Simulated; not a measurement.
C3H7NSi can be A, `C/C=C1\N[SiH2]1`, or B, `CC[SiH2]C#N`.

Isolated molecules relaxed with PBE0-D4/def2-TZVP; ΔE leaves out vibrations. CCSD(T)/CBS is the MP2 limit (def2-TZVPP, def2-QZVPP) plus CCSD(T) − MP2 in def2-TZVPP, frozen cores. Functionals use def2-TZVPP. B3LYP here is the variant with VWN-RPA as its local correlation; programs differ in this. Each species was taken in one conformer, which may not be the lowest.

Problem. Which is lower in electronic energy at CCSD(T)/CBS, and by how much? (Estimate.)

Solution. Computed: B, by 168.0 kJ/mol.

Problem. Give E(B) − E(A) in kJ/mol with ωB97M-V, B3LYP-D4, B2PLYP, PBE0-D4, B3LYP, CCSD/def2-TZVPP, PBE-D4. (Estimate.)

Solution. Computed: ωB97M-V -161.2, B3LYP-D4 -156.1, B2PLYP -169.7, PBE0-D4 -135.5, B3LYP -157.4, CCSD/def2-TZVPP -182.3, PBE-D4 -129.3. None reverses the order clearly.

Problem. Does the order hold for the free energy at 298.15 K (harmonic terms from PBE0-D4)? (Best estimate.)

Solution. The calculation gave: Yes: G(B) − G(A) = -172.7 kJ/mol, for one conformer each.

Largest T1 diagnostic: 0.013.

In def2-TZVPP, CCSD(T) changes the Hartree–Fock value by +27.2 kJ/mol (the triples alone add +4.4 kJ/mol) and MP2 changes it by +27.3 kJ/mol. From BLYP to BHLYP (50 % exact exchange), in def2-TZVPP and without D4, E(B) − E(A) moves by −8.9 kJ/mol.

Wall times of runs on species here (12 atoms): PBE-D4/def2-TZVPP single point (2 runs), 2 to 2.1 s each; B97M-V/def2-TZVPP single point (2 runs), 8 to 8.5 s each; MP2/def2-QZVPP single point (2 runs), 18 to 19 s each; PBE0-D4/def2-TZVP vibrational analysis (2 runs), 2.2 to 2.6 min each. They ran on 4 threads of Arm Neoverse V2 (where recorded). Some hosts were shared, and the program was a development build.
